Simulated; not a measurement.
Geometry optimisation, RKS r2SCAN/6-31G.

input.yaml

```yaml
crystal:
  periodic: [false, false, false]
  atoms:
    - { symbol: B, position_ang: [-0.08083, 1.00087, -0.89468] }
    - { symbol: "N", position_ang: [0.48635, -0.25035, -0.41805] }
    - { symbol: C, position_ang: [0.16706, -0.90381, 0.67496] }
    - { symbol: O, position_ang: [-0.69745, -0.56631, 1.52683] }
    - { symbol: H, position_ang: [0.33422, 1.43021, -1.89057] }
    - { symbol: H, position_ang: [-0.91716, 1.53718, -0.28469] }
    - { symbol: H, position_ang: [1.21356, -0.67758, -0.98647] }
    - { symbol: H, position_ang: [-0.54774, -1.3522, 2.10998] }
    - { symbol: H, position_ang: [-1.18629, 0.27024, 1.36083] }
total_charge: 1
basis:
  gaussian: { orbitals: "6-31G" }
hamiltonian:
  xc: r2scan
relax:
  f_tol: 0.02
  max_steps: 50
output:
  orbitals: {}
```

Command:

```bash
$ dft run input.yaml --threads 1 --pin off --max-ram 2048MiB --backend cpu --events-out ev --progress --plain --runs-dir out
```

**Question.** Where does it end, and by what steps?

**Answer.** The run converged. Limits of this set-up: no polarisation functions. After 9 steps the energy has fallen by 2.007 eV; H8 moved furthest, 0.42 Å.

```csv
step,energy less start (eV),largest force component (eV/Å),accepted
0,0.0000,7.764,yes
1,-1.1242,3.758,yes
2,-1.8247,1.582,yes
3,-1.9314,0.957,yes
4,-1.9957,0.577,yes
5,-2.0014,0.193,yes
6,-2.0040,0.204,yes
7,-2.0063,0.063,yes
8,-2.0069,0.037,yes
9,-2.0069,0.014,yes
```

```xyz
9
Properties=species:S:1:pos:R:3
B -0.090 0.982 -0.859
N 0.560 -0.293 -0.479
C 0.426 -1.136 0.550
O -0.680 -0.541 1.477
H 0.262 1.498 -1.860
H -0.933 1.437 -0.152
H 1.280 -0.644 -1.118
H -0.843 -1.101 2.263
H -1.210 0.287 1.378
```

Whether the end is a true minimum wasn't checked by a vibrational analysis.

The run took 12 s on 1 thread of AMD EPYC 9R45 96-Core Processor (Zen 5), with other jobs on the host, peak memory 0.18 GiB.
